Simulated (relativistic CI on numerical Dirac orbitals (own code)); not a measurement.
## Inner-shell lines of Cf LXXIV

Computed by Dirac-Coulomb-Breit CI, KLI orbitals optimised for each configuration, QED by a radiative potential, valence Slater integrals scaled by 0.9 (own radial code, finite nucleus).

CI space (outside the closed core 1s2 2p6 3s2 3p6): 2s²3d⁷, 2s3d⁷4p. Levels of other configurations are missing.

The table holds the strongest lines. The upper levels have an inner-shell vacancy. Auger decay, open to those above the ionisation limit, is not computed, and radiative decays to configurations outside the model are missing too. Absolute energies can be off by a few tenths of a per cent, and at this charge the scaling can make term splittings too narrow, so close lines can change order. LS names give the leading component, which can be well under half, for lower levels too. Brackets number the levels in order of energy.

| E (eV) | Upper | Lower | A (s⁻¹) | gA (s⁻¹) |
| --- | --- | --- | --- | --- |
| 25603.1 | 2s3d⁷4p ⁴G°11/2 [21] | 2s²3d⁷ ⁴F9/2 [1] | 4.93e+14 | 5.92e+15 |
| 25608.4 | 2s3d⁷4p ²F°7/2 [27] | 2s²3d⁷ ²D5/2 [3] | 4.93e+14 | 3.95e+15 |
| 25610.8 | 2s3d⁷4p ²D°5/2 [24] | 2s²3d⁷ ²P3/2 [2] | 4.94e+14 | 2.96e+15 |
| 25614.5 | 2s3d⁷4p ²I°13/2 [38] | 2s²3d⁷ ²H11/2 [7] | 4.98e+14 | 6.97e+15 |
| 25614.6 | 2s3d⁷4p ⁴G°11/2 [34] | 2s²3d⁷ ⁴F9/2 [5] | 4.70e+14 | 5.64e+15 |
| 25615.2 | 2s3d⁷4p ⁶G°9/2 [32] | 2s²3d⁷ ⁴F7/2 [4] | 4.24e+14 | 4.24e+15 |
| 25618.6 | 2s3d⁷4p ⁴G°11/2 [41] | 2s²3d⁷ ²H11/2 [7] | 2.44e+14 | 2.93e+15 |
| 25620.4 | 2s3d⁷4p ²G°9/2 [50] | 2s²3d⁷ ²F7/2 [10] | 4.11e+14 | 4.11e+15 |
| 25621.4 | 2s3d⁷4p ⁴F°5/2 [42] | 2s²3d⁷ ⁴P3/2 [6] | 4.58e+14 | 2.75e+15 |
| 25624.7 | 2s3d⁷4p ²F°5/2 [64] | 2s²3d⁷ ²D3/2 [12] | 4.92e+14 | 2.95e+15 |
| 25626.2 | 2s3d⁷4p ⁴H°9/2 [96] | 2s²3d⁷ ²G7/2 [16] | 3.21e+14 | 3.21e+15 |
| 25628.0 | 2s3d⁷4p ²F°7/2 [22] | 2s²3d⁷ ⁴F9/2 [1] | 4.95e+14 | 3.96e+15 |
| 25628.8 | 2s3d⁷4p ²H°11/2 [95] | 2s²3d⁷ ²H9/2 [15] | 4.97e+14 | 5.97e+15 |
| 25629.4 | 2s3d⁷4p ⁶G°7/2 [90] | 2s²3d⁷ ⁴F5/2 [13] | 4.48e+14 | 3.58e+15 |
| 25629.7 | 2s3d⁷4p ²G°9/2 [23] | 2s²3d⁷ ⁴F9/2 [1] | 2.64e+14 | 2.64e+15 |
| 25630.6 | 2s3d⁷4p ²F°7/2 [109] | 2s²3d⁷ ²D5/2 [18] | 4.92e+14 | 3.93e+15 |
| 25635.3 | 2s3d⁷4p ²G°9/2 [99] | 2s²3d⁷ ²H9/2 [15] | 3.50e+14 | 3.50e+15 |
| 25635.5 | 2s3d⁷4p ²I°11/2 [51] | 2s²3d⁷ ²H11/2 [7] | 2.44e+14 | 2.93e+15 |
| 25637.2 | 2s3d⁷4p ⁴D°7/2 [47] | 2s²3d⁷ ⁴F9/2 [5] | 3.42e+14 | 2.74e+15 |
| 25639.0 | 2s3d⁷4p ²G°9/2 [56] | 2s²3d⁷ ²H11/2 [7] | 4.56e+14 | 4.56e+15 |
| 25639.9 | 2s3d⁷4p ²G°7/2 [103] | 2s²3d⁷ ²G7/2 [16] | 3.44e+14 | 2.75e+15 |
| 25645.3 | 2s3d⁷4p ²F°5/2 [107] | 2s²3d⁷ ²G7/2 [16] | 4.32e+14 | 2.59e+15 |
| 25645.5 | 2s3d⁷4p ²F°5/2 [180] | 2s²3d⁷ ²D3/2 [19] | 4.94e+14 | 2.96e+15 |
| 26101.0 | 2s3d⁷4p ⁴F°9/2 [69] | 2s²3d⁷ ⁴F9/2 [1] | 2.92e+14 | 2.92e+15 |
| 26101.3 | 2s3d⁷4p ⁴D°7/2 [70] | 2s²3d⁷ ⁴F9/2 [1] | 3.82e+14 | 3.05e+15 |
| 26111.1 | 2s3d⁷4p ²G°9/2 [128] | 2s²3d⁷ ²H11/2 [7] | 3.53e+14 | 3.53e+15 |
| 26111.9 | 2s3d⁷4p ²H°11/2 [130] | 2s²3d⁷ ²H11/2 [7] | 2.26e+14 | 2.71e+15 |
| 26117.1 | 2s3d⁷4p ²F°7/2 [86] | 2s²3d⁷ ²D5/2 [3] | 3.17e+14 | 2.54e+15 |
| 26120.4 | 2s3d⁷4p ⁴G°11/2 [71] | 2s²3d⁷ ⁴F9/2 [1] | 3.53e+14 | 4.24e+15 |
| 26125.6 | 2s3d⁷4p ²I°13/2 [147] | 2s²3d⁷ ²H11/2 [7] | 3.46e+14 | 4.84e+15 |
| 26126.6 | 2s3d⁷4p ²H°11/2 [201] | 2s²3d⁷ ²H9/2 [15] | 2.93e+14 | 3.52e+15 |
| 26127.4 | 2s3d⁷4p ⁴G°11/2 [137] | 2s²3d⁷ ⁴F9/2 [5] | 2.65e+14 | 3.18e+15 |
| 26128.2 | 2s3d⁷4p ²G°9/2 [166] | 2s²3d⁷ ²F7/2 [10] | 2.63e+14 | 2.63e+15 |
| 26131.6 | 2s3d⁷4p ²G°9/2 [207] | 2s²3d⁷ ²G7/2 [16] | 3.31e+14 | 3.31e+15 |
| 26139.0 | 2s3d⁷4p ²F°5/2 [230] | 2s²3d⁷ ²D3/2 [19] | 4.99e+14 | 2.99e+15 |

The run behind this took 0.17 s on one thread (processor not recorded).
